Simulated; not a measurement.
Reactions of `[NH2][Al]([OH])[OH]`.

Program: an electronic-structure code. Geometries: PBE0-D4/def2-TZVP. ΔE: electronic, gas phase. CBS: MP2 limit from def2 TZ/QZ plus the TZ coupled-cluster correction, frozen cores. This one scheme is used for every species. DFT in def2-TZVPP. For Br outer-core shells are correlated without core-valence functions, which leaves a few kJ/mol of doubt a bond. Scalar relativity is left out up to krypton. One conformer a species, not always the lowest.

```tsv
reaction	r2SCAN-D4 (kcal/mol)	ωB97M-V (kcal/mol)	CCSD(T)/CBS(def2) (kcal/mol)
`[NH2][Al]([OH])[OH]` + CH₃OH → `C[O][Al]([OH])[OH]` + NH₃	-11.1	-10.7	-10.7
`[NH2][Al]([OH])[OH]` + `CCC(O)O` → `C[CH2][Al]([NH2])[OH]` + `OC(O)O`	35.6	35.5	37.8
`[NH2][Al]([OH])[OH]` + `C=O` → `[NH2][Al]([OH])[CH]=O` + H₂O	35.3	34.5	34.8
`[NH2][Al]([OH])[OH]` + HCl → `[OH][Al]([OH])[Cl]` + NH₃	-18.9	-18.2	-17.9
`[NH2][Al]([OH])[OH]` + `O[SiH2][SiH2]F` → `O[SiH2][Al]([OH])[OH]` + `N[SiH2]F`	0.3	-0.5	0.3
`[NH2][Al]([OH])[OH]` + H₂ → `[NH2][AlH][OH]` + H₂O	27.9	26.3	26.6
`[NH2][Al]([OH])[OH]` + CH₃NH₂ → `C[NH][Al]([OH])[OH]` + NH₃	0.5	0.6	0.4
`[NH2][Al]([OH])[OH]` + HBr → `[OH][Al]([OH])[Br]` + NH₃	-18.7	-18.0	-18.2
`[NH2][Al]([OH])[OH]` + `CC(=O)O[SiH3]` → `[OH][Al]([OH])[O][SiH3]` + `CC(N)=O`	-18.3	-17.3	-17.5
`[NH2][Al]([OH])[OH]` + `NCC1BN1` → `N[CH2][Al]([OH])[OH]` + `NC1BN1`	31.2	30.9	32.6
```

Largest T1 diagnostic: 0.015, for `C=O`.

Wall times of runs on species here (2 to 13 atoms): PBE0-D4/def2-TZVPP single point (27 runs), 0.05 to 4.4 s each; PBE0-D4/def2-TZVP vibrational analysis (19 runs), 0.15 s to 3 min each. They ran on 2 to 4 threads of various AMD EPYC, Arm Neoverse and Intel Xeon processors (where recorded). Some hosts were shared with other jobs. The program was a development build.
